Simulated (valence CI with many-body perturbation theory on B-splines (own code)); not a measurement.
**Level structure of Pu⁵⁺**

Level of theory: configuration interaction combined with many-body perturbation theory (CI+MBPT): three valence electrons over a frozen Dirac-Fock core [Rn], a basis of 8 s, 8 p, 9 d, 9 f, 6 g, 3 h, 2 i functions for each j, with the one-electron correlation potential Σ1 (screened to all orders), the two-electron term Σ2, the three-electron term Σ3, Breit, model QED; the open f shell's mean field enters the energy denominators; selected single and double excitations, second order for the rest, scaled by the run's own slope (own B-spline code, finite nucleus).

Against measured spectra of neutral and singly charged lanthanides and actinides this method errs by a few hundred cm⁻¹ within a configuration and by up to about 5,000 between configurations. No measured spectrum was set against this ion. As an estimate, terms of the open shell hold to a few per cent of their energy, and close levels can change places. Core correlation moves these levels by up to 3400 cm⁻¹, and in measured spectra 5 to 20 % of such shifts remained as error; rates that hang on mixing are uncertain with them. The list stops below the first excitations out of the core. Only levels of the ground parity were solved; by the run's estimate the other parity begins above the list, which can be wrong where configurations are misplaced.

Levels 1 to 41 of 41, with energies above the lowest level, 5f3 4I°_9/2. "Leading %" is the weight of the configuration and term that name the level; weights of strongly mixed levels are sums over their largest components and can fall short. Lifetimes count E1, E2, E3, M1 and M2 decay at the calculated energies, and are blank where another channel may lead or the interval is too uncertain; long ones can be off by a factor of two.

```csv
No.,Configuration,Term,J,E (cm⁻¹),Leading %,Lifetime,g,Second component
1,5f3,4I°,9/2,0.0,81,,0.765,17 % 5f3 2H°
2,5f3,4I°,11/2,7387,94,67.0 ms,0.972,6 % 5f3 2H°
3,5f3,4F°,3/2,10125,61,,0.623,28 % 5f3 2D°
4,5f3,4I°,13/2,13534,90,103 ms,1.092,8 % 5f3 2K°
5,5f3,2G°,9/2,14728,34,59.8 ms,1.024,32 % 5f3 2H°
6,5f3,4F°,5/2,15058,63,413 ms,0.935,21 % 5f3 4G°
7,5f3,4G°,5/2,17340,66,294 ms,0.727,25 % 5f3 4F°
8,5f3,4S°,3/2,17490,60,214 ms,1.585,23 % 5f3 2P°
9,5f3,4F°,7/2,17788,52,446 ms,1.081,39 % 5f3 2G°
10,5f3,4I°,15/2,18721,76,266 ms,1.163,21 % 5f3 2K°
11,5f3,4G°,7/2,20878,72,140 ms,1.039,21 % 5f3 4F°
12,5f3,4F°,9/2,23348,60,68.6 ms,1.185,25 % 5f3 2H°
13,5f3,2H°,11/2,24443,59,70.6 ms,1.126,29 % 5f3 4G°
14,5f3,2K°,13/2,24804,85,36.8 ms,0.957,10 % 5f3 4I°
15,5f3,2D°,3/2,25095,31,62.0 ms,1.129,27 % 5f3 4D°
16,5f3,4D°,1/2,26159,51,82.4 ms,0.320,48 % 5f3 2P°
17,5f3,2G°,7/2,26895,56,43.8 ms,0.997,26 % 5f3 4F°
18,5f3,4G°,9/2,27038,78,47.5 ms,1.115,19 % 5f3 2H°
19,5f3,4D°,5/2,27628,50,87.3 ms,1.224,36 % 5f3 2D°
20,5f3,2L°,15/2,28912,49,49.4 ms,1.031,32 % 5f3 2K°
21,5f3,2H°,11/2,30615,68,111 ms,1.078,18 % 5f3 2I°
22,5f3,4D°,3/2,30808,36,54.6 ms,1.129,35 % 5f3 2D°
23,5f3,2D°,5/2,32222,82,43.6 ms,1.192,10 % 5f3 4F°
24,5f3,4G°,11/2,34028,47,57.6 ms,1.097,47 % 5f3 2I°
25,5f3,2H°,9/2,34056,45,37.1 ms,1.065,33 % 5f3 2G°
26,5f3,2P°,1/2,34948,51,76.8 ms,0.341,48 % 5f3 4D°
27,5f3,4D°,7/2,36308,93,92.8 ms,1.406,5 % 5f3 2F°
28,5f3,2D°,3/2,36732,46,25.7 ms,1.054,23 % 5f3 2P°
29,5f3,2I°,13/2,38268,93,79.5 ms,1.067,6 % 5f3 2K°
30,5f3,2H°,9/2,38922,53,30.0 ms,1.020,33 % 5f3 2G°
31,5f3,2L°,15/2,38984,48,28.5 ms,1.012,47 % 5f3 2K°
32,5f3,2L°,17/2,39484,100,92.3 ms,1.058,
33,5f3,2F°,5/2,40652,48,18.1 ms,1.054,32 % 5f3 4D°
34,5f3,2D°,3/2,44180,58,21.6 ms,1.010,25 % 5f3 2P°
35,5f3,2H°,11/2,44944,61,24.8 ms,1.066,26 % 5f3 2I°
36,5f3,2F°,7/2,47790,88,25.4 ms,1.141,
37,5f3,2D°,5/2,49301,55,17.2 ms,1.089,32 % 5f3 2F°
38,5f3,2G°,9/2,50654,90,47.7 ms,1.094,9 % 5f3 2H°
39,5f3,2G°,7/2,51422,88,64.3 ms,0.917,10 % 5f3 2F°
40,5f3,2F°,7/2,71232,89,8.95 ms,1.128,8 % 5f3 2G°
41,5f3,2F°,5/2,71996,98,14.7 ms,0.859,
```

Names give the largest LS component (configuration and term), which can be under half, so a name can repeat, a term be missing and a line seem to break the LS rules; names also repeat where a configuration has a term twice.

The ionisation energy to 5f2 3H_4 of the next ion comes out as 68.688 eV (NIST: 80 ± 4 eV (theoretical), further off than twice its uncertainty). All 41 levels together are meant to be complete up to 105250 cm⁻¹.

Cost: the run behind this took 2.2 min (wall time) on one thread of Intel Xeon at 2.3 GHz. The host was shared, so the time is rough.
